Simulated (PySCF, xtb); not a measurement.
Al(H)2(F)(NH3) (AlFH5N), SMILES N.[F][AlH2] (of its parts, which are bonded in the computed structure), neutral, multiplicity 1.

GFN2-xTB run with xtb at its own geometry gives an orbital gap of 6.54 eV and a dipole moment of 5.91 D.

Geometry: B3LYP-D3(BJ)/def2-TZVP.

Question: What does HF/def2-TZVPD run with PySCF give? (An estimate is asked for; the answer gives what the named calculation found.)

Answer: gap 11.98 eV (levels -10.81 and 1.16 eV), dipole 5.80 D.
